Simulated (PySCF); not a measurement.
Isomers of C8H7N, mass 117.058 u with the commonest isotopes. Method: PBE0/pcSseg-1 in PySCF (dipole) on a GFN2-xTB geometry, gas phase. One conformer each, none proved a minimum here; rigid rotors.

Task: Order these by rotational constant A, largest first.
A. `[CH:1]#[C:2]/[C:3]([CH3:4])=[C:5](\[C:6]#[N:7])[CH:8]=[CH2:9]` with C3–C5–C8–C9 180°
B. `C#CC1=CC=CC(N)=C1` (3-aminophenylacetylene)
C. `N#CC1=CC=CC12CC2`
D. para-tolunitrile (`Cc1ccc(C#N)cc1`)
E. `c1ccn2cccc2c1`
F. `Cc1ccccc1C#N` (ortho-tolunitrile)
G. `C=CC#CN1C=CC=C1`
H. `[N:1]#[C:2][CH2:3][c:4]1[cH:5][cH:6][cH:7][cH:8][cH:9]1` with C2–C3–C4–C5 -89° (benzyl cyanide)

Result: G (7520 MHz), D (5556 MHz), E (4015 MHz), H (3851 MHz), B (3421 MHz), F (2927 MHz), C (2485 MHz), A (2391 MHz).

Task: Order these by radius of gyration √(Σ m r²/M), largest first.
A. `C=CC#Cn1cccc1`
B. `N#CC1=CC=CC12CC2`
C. `[CH:1]#[C:2]/[C:3]([CH3:4])=[C:5](\[C:6]#[N:7])[CH:8]=[CH2:9]` with C3–C5–C8–C9 180°
D. `[N:1]#[C:2][CH2:3][c:4]1[cH:5][cH:6][cH:7][cH:8][cH:9]1` with C2–C3–C4–C5 -89° (benzyl cyanide)
E. `Cc1ccc(C#N)cc1` (para-tolunitrile)
F. ortho-tolunitrile, `Cc1ccccc1C#N`
G. `c1c2n(cc1)cccc2`

Result: A (2.559 Å), E (2.255 Å), C (2.213 Å), D (2.188 Å), F (2.071 Å), B (1.992 Å), G (1.898 Å).

Task: Order these by dipole moment, largest first.
A. `C=CC#Cn1cccc1`
B. `[CH:1]#[C:2]/[C:3]([CH3:4])=[C:5](\[C:6]#[N:7])[CH:8]=[CH2:9]` with C3–C5–C8–C9 180°
C. `c1ccn2cccc2c1`
D. para-tolunitrile (`Cc1ccc(C#N)cc1`)
E. `N#CC1=CC=CC12CC2`
F. `[N:1]#[C:2][CH2:3][c:4]1[cH:5][cH:6][cH:7][cH:8][cH:9]1` with C2–C3–C4–C5 -89° (benzyl cyanide)
G. 3-aminophenylacetylene (`C#Cc1cccc(N)c1`)

Result: D (5.27 D), E (4.46 D), B (4.21 D), F (3.97 D), G (2.27 D), C (1.19 D), A (0.56 D).

```tsv
SMILES	point group	Ia (u·Å²)	Ib (u·Å²)	Ic (u·Å²)	κ	μa (D)	μb (D)	μc (D)
N#CCc1ccccc1	Cs	131.23	471.33	517.83	-0.93	2.85	0.01	2.77
c1ccn2cccc2c1	Cs	125.87	295.68	421.55	-0.64	0.77	0.90	0.00
N#CC1=CC=CC12CC2	Cs	203.34	280.49	444.81	-0.01	4.37	0.93	0.00
C#C/C(C)=C(\C#N)C=C	Cs	211.35	363.52	571.73	-0.33	0.65	4.16	0.00
C=CC#Cn1cccc1	near Cs	67.20	699.25	766.16	-0.98	0.56	0.05	0.01
C#Cc1cccc(N)c1	near Cs	147.73	413.90	561.32	-0.75	1.89	0.87	0.89
Cc1ccc(C#N)cc1	Cs	90.96	506.08	593.92	-0.94	5.27	0.00	0.07
Cc1ccccc1C#N	Cs	172.67	331.00	500.56	-0.46	4.12	1.11	0.00
```

Timing: 8 timed runs behind this (PBE0/pcSseg-1 NMR shielding; inputs of 16 atoms) needed 22 to 37 s of wall time each (median 27 s), on one thread of Arm Neoverse V1 or Arm Neoverse V2 (where recorded). Some hosts were shared with other jobs.
